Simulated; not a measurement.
Relaxation path of HI2Si (intended: SMILES I[SiH]I) (positions of Si2 and I3 exchanged). Calculation: PBE0/def2-TZVP with def2 ECPs, unrestricted.

```xyz
4

I     -2.0319    -0.9533    -0.1103
Si     2.0531    -0.9101    -0.1485
I      0.0030     0.3139     0.5149
H     -0.0242     1.5495    -0.2561
```
Charge 0, spin multiplicity 2.

Energy above the end point at the optimiser's evaluations (trial steps that it rejected included):

```json
[
 {"evaluation": "1", "kcal/mol": "109.92"},
 {"evaluation": "2", "kcal/mol": "65.52"},
 {"evaluation": "4", "kcal/mol": "52.40"},
 {"evaluation": "5", "kcal/mol": "51.50"},
 {"evaluation": "6", "kcal/mol": "51.01"},
 {"evaluation": "8", "kcal/mol": "50.94"},
 {"evaluation": "9", "kcal/mol": "50.91"},
 {"evaluation": "10", "kcal/mol": "50.91"},
 {"evaluation": "12", "kcal/mol": "50.91"},
 {"evaluation": "13", "kcal/mol": "50.90"},
 {"evaluation": "14", "kcal/mol": "50.90"},
 {"evaluation": "16", "kcal/mol": "50.90"},
 {"evaluation": "17", "kcal/mol": "50.55"},
 {"evaluation": "18", "kcal/mol": "47.34"},
 {"evaluation": "20", "kcal/mol": "24.37"},
 {"evaluation": "21", "kcal/mol": "11.34"},
 {"evaluation": "23", "kcal/mol": "1.76"},
 {"evaluation": "24", "kcal/mol": "0.42"},
 {"evaluation": "25", "kcal/mol": "0.18"},
 {"evaluation": "27", "kcal/mol": "0.12"},
 {"evaluation": "28", "kcal/mol": "0.28"},
 {"evaluation": "29", "kcal/mol": "0.11"},
 {"evaluation": "31", "kcal/mol": "0.06"},
 {"evaluation": "32", "kcal/mol": "0.04"},
 {"evaluation": "33", "kcal/mol": "0.02"},
 {"evaluation": "35", "kcal/mol": "0.01"},
 {"evaluation": "36", "kcal/mol": "0.01"},
 {"evaluation": "37", "kcal/mol": "0.00"},
 {"evaluation": "39", "kcal/mol": "0.00"},
 {"evaluation": "40", "kcal/mol": "0.00"}
]
```

Distances along the way (Å):

| evaluation | I3–H4 | I1–Si2 | Si2–H4 | I1–H4 |
|---|---|---|---|---|
| 1 | 1.46 | 4.09 | 3.22 | 3.21 |
| 8 | 1.63 | 5.51 | 3.30 | 3.20 |
| 16 | 1.63 | 5.51 | 3.32 | 3.00 |
| 24 | 2.88 | 6.12 | 4.53 | 1.64 |
| 32 | 2.87 | 5.45 | 4.05 | 1.62 |
| 40 | 2.91 | 5.07 | 3.80 | 1.62 |

Outcome: it ends as a complex of HI + ISi (closest contact I3···H4 2.9 Å); very flat minimum (lowest mode 14 cm⁻¹; its symmetry is not resolved) (Cs). On the way the run lingered on a plateau 51.0 kcal/mol above its end. Spin–orbit coupling is left out, which matters for heavy atoms. Which piece holds the spin is not read from the run. Distances between the pieces and their soft modes are only loosely converged. Another start of this set ends 49.1 kcal/mol lower at this level (the intended structure, SMILES I[SiH]I; Cs). <S²> = 0.76.
